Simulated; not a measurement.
Cost and result for the atomization energy of C$_{2}$H$_{5}$AlFN (`C[C]1(F)[NH][AlH]1`) (10 atoms, 10 bonds).

Z-matrix (Å, degrees):
```
C
C 1 1.499
H 1 1.091 2 110.9
H 1 1.098 2 109.9 3 119.2
H 1 1.091 2 110.8 3 -120.8
F 2 1.411 1 106.4 3 -58.4
N 2 1.446 1 117.9 3 175.7
Al 2 1.933 1 133.7 3 102.0
H 7 1.011 2 120.6 1 53.9
H 8 1.572 2 170.2 1 -86.0
```

Total charge 0; spin multiplicity 1. All single points use the PBE0-D4/def2-TZVP geometry. Program: an electronic-structure code. All runs use 4 threads of an Arm Neoverse V2 on a shared host. Times are those of one run each, without the atoms' runs, and a repeat can differ threefold. Electronic energies, without spin–orbit coupling; frozen cores. CCSD(T)/CBS adds CCSD(T) − MP2 in def2-TZVPP to the MP2 limit, and its time is that of the two runs behind it. T1 = 0.014. B3LYP takes the VWN-RPA correlation (the form of Gaussian; ORCA's B3LYP/G).

CCSD(T)/CBS is a level of theory with its own doubt, some kJ/mol a heavy atom from the limit and from the frozen cores, so smaller differences don't rank the functionals.

```
                             level  functions  wall time
   PBE-D4/def2-TZVPP (with forces)        236      1.9 s
                PBE0-D4/def2-TZVPP        236      2.2 s
 B3LYP-D4/def2-TZVPP (with forces)        236      3.4 s
r2SCAN-D4/def2-TZVPP (with forces)        236      3.8 s
                 B2PLYP/def2-TZVPP        236      3.9 s
                ωB97X-V/def2-TZVPP        236        6 s
  ωB97M-V/def2-TZVPP (with forces)        236      8.5 s
                    MP2/def2-QZVPP        448       15 s
                CCSD(T)/def2-TZVPP        236       93 s
                 CCSD(T)/CBS(def2)          –      110 s
```

(1) What atomization energy does each give, and how far from CCSD(T)/CBS? (Estimate.)

## Answers

(1) The program gave:
```csv
level,atomization (kJ/mol),difference from CCSD(T)/CBS,per bond
PBE-D4/def2-TZVPP (with forces),3681.3,111.9,11.2
PBE0-D4/def2-TZVPP,3585.2,15.8,1.6
B3LYP-D4/def2-TZVPP (with forces),3571.7,2.3,0.2
r2SCAN-D4/def2-TZVPP (with forces),3586.3,16.9,1.7
B2PLYP/def2-TZVPP,3532.2,-37.2,-3.7
ωB97X-V/def2-TZVPP,3588.1,18.7,1.9
ωB97M-V/def2-TZVPP (with forces),3588.4,19.0,1.9
MP2/def2-QZVPP,3605.5,36.1,3.6
CCSD(T)/def2-TZVPP,3460.0,-109.4,-10.9
CCSD(T)/CBS(def2),3569.4,0.0,0.0
```

In def2-TZVPP, CCSD(T) changes the Hartree–Fock value by +1004.2 kJ/mol (the triples alone add +66.7 kJ/mol) and MP2 changes it by +1084.5 kJ/mol; breaking electron pairs costs correlation energy, which Hartree–Fock lacks. From PBE to PBE0 (25 % exact exchange), in def2-TZVPP and without D4, the atomization energy moves by −93.1 kJ/mol: exact exchange takes away binding that semilocal exchange gives to molecules. The D4 term adds +29.5 kJ/mol with B3LYP and +15.3 kJ/mol with PBE0; it sums over pairs of atoms, weighted by their polarisabilities, and B3LYP, whose exchange is more repulsive, gets the larger term.
